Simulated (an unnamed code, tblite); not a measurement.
Forces on trans-NiMe2(CO)2 (C4H6NiO2) at its PBE0-D4/def2-SVP geometry. The state is a singlet with charge 0.

The xTB rows come from tblite.

GFN1-xTB (tblite), largest force 1.10 eV/Å:

```xyz
13
positions Å, forces eV/Å
Ni    0.005    0.003    0.003   -0.051   -0.005    0.007
C     0.753    1.192    1.402    0.104    0.121    0.128
H     0.271    2.181    1.427    0.258   -0.295    0.082
H     1.820    1.339    1.159   -0.353    0.057    0.229
H     0.692    0.767    2.415    0.094    0.247   -0.298
C    -0.362    1.407   -1.010    0.231   -0.885    0.620
O    -0.608    2.302   -1.664    0.080   -0.286    0.215
C    -0.735   -1.189   -1.401   -0.099   -0.119   -0.133
H    -1.812   -1.314   -1.193    0.361   -0.061   -0.212
H    -0.273   -2.189   -1.403   -0.246    0.299   -0.088
H    -0.632   -0.776   -2.416   -0.109   -0.239    0.299
C     0.338   -1.407    1.017   -0.204    0.865   -0.641
O     0.543   -2.316    1.666   -0.066    0.301   -0.207
```

GFN2-xTB (tblite), largest force 0.90 eV/Å:

```
Ni -0.021 -0.003 -0.008
C 0.058 0.189 0.264
H 0.121 -0.154 0.071
H -0.136 -0.016 0.036
H 0.036 0.158 -0.140
C 0.188 -0.720 0.509
O 0.025 -0.082 0.065
C -0.067 -0.192 -0.247
H 0.140 0.008 -0.039
H -0.116 0.156 -0.074
H -0.040 -0.147 0.143
C -0.169 0.710 -0.522
O -0.018 0.093 -0.059
```

r2SCAN-D4/def2-TZVP (unnamed code), largest force 0.59 eV/Å:

```
Ni 0.006 0.008 -0.002
C 0.204 0.352 0.427
H 0.089 -0.266 -0.055
H -0.257 -0.080 -0.008
H -0.006 0.062 -0.281
C 0.101 -0.454 0.315
O -0.058 0.257 -0.176
C -0.197 -0.354 -0.426
H 0.261 0.077 0.015
H -0.085 0.268 0.049
H -0.004 -0.055 0.280
C -0.119 0.432 -0.325
O 0.066 -0.246 0.185
```

Wall times with 13 atoms in the input: r2SCAN-D4/def2-TZVP single point in the unnamed code, 14 s on 4 threads, ran on Arm Neoverse N1. Time covers all that its run computed. The hosts were shared, and the unnamed code was a development build.
